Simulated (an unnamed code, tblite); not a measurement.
Removing and adding an electron: `CC(C)(C(=O)c1ccccc1)S(C)(=O)=O`. The state is a singlet with charge 0. Geometry: PBE0-D4/def2-SVP. The unnamed code, gas phase; energy differences of separate SCF runs; the oxidised species was run as a doublet alone; the reduced species was run as a doublet alone.

```xyz
29

C     2.064    1.716   -0.310
C     0.988    0.837    0.320
C     1.622   -0.274    1.151
C    -0.003    0.373   -0.770
O    -0.236    1.123   -1.694
C    -0.599   -0.994   -0.758
C    -1.150   -1.595    0.381
C    -1.731   -2.857    0.283
C    -1.751   -3.532   -0.936
C    -1.215   -2.931   -2.075
C    -0.658   -1.660   -1.990
S     0.047    1.860    1.536
C    -0.560    3.276    0.642
O    -1.118    1.076    1.957
O     1.006    2.331    2.535
H     1.631    2.449   -1.002
H     2.634    2.227    0.479
H     2.757    1.083   -0.884
H     2.382    0.156    1.817
H     0.894   -0.815    1.768
H     2.106   -1.000    0.481
H    -1.177   -1.044    1.322
H    -2.179   -3.313    1.169
H    -2.197   -4.528   -1.002
H    -1.241   -3.452   -3.035
H    -0.257   -1.165   -2.877
H    -1.217    3.782    1.363
H     0.281    3.923    0.369
H    -1.121    2.947   -0.240
```

The xTB rows come from tblite. HOMO above LUMO, or a gap near zero within one spin, warns that the state may not be the lowest or that an electron is smeared out.

| level | −HOMO (eV) | vertical IE (eV) | −LUMO (eV) | vertical EA (eV) | HOMO–LUMO gap (eV) | IE − EA (eV) | remarks |
| --- | --- | --- | --- | --- | --- | --- | --- |
| PBE-D4/def2-SVP | 5.92 | 8.53 | 2.68 | 0.28 | 3.24 | 8.25 | HOMO above zero (-1 doublet), gap within one spin near zero (+1 doublet) |
| PBE0-D4/def2-SVP | 7.48 | 9.12 | 1.83 | 0.27 | 5.65 | 8.85 | HOMO above zero (-1 doublet) |

Estimate the rows for GFN1-xTB, GFN2-xTB.


```
   level  −HOMO (eV)  vertical IE (eV)  −LUMO (eV)  vertical EA (eV)  HOMO–LUMO gap (eV)  IE − EA (eV)
GFN1-xTB       12.31             14.62        8.87              6.20                3.44          8.42
GFN2-xTB       10.98             13.29        7.88              5.12                3.10          8.18
```

Relaxing the reduced species (PBE0-D4/def2-SVP) changes its energy by -0.41 eV at PBE0-D4/def2-SVP, so the adiabatic electron affinity to this nearest minimum is 0.69 eV. At PBE-D4/def2-SVP it is 0.75 eV. The highest occupied level of the relaxed charge -1 doublet lies above zero (up to 0.60 eV). By energy differences its removal costs 0.69 eV (each at its own geometry, to the charge 0 singlet, at PBE0-D4/def2-SVP); self-interaction error and the lack of diffuse functions both raise the level.     A HOMO above zero means that the electron is unbound at that level or that self-interaction error raises the level; the energy of removing that electron tells which. Raw xTB energy differences between charge states are shifted by several eV; the methods need an empirical correction for them. Sets without diffuse functions give affinities that are too small.

Wall times with 29 atoms in the input: PBE-D4/def2-SVP single point in the unnamed code (3 runs), 11 to 36 s each on 4 threads; PBE0-D4/def2-SVP single point in the unnamed code (4 runs), 23 to 80 s each on 4 threads. They ran on AMD EPYC 7R43. The hosts were shared, and the unnamed code was a development build.
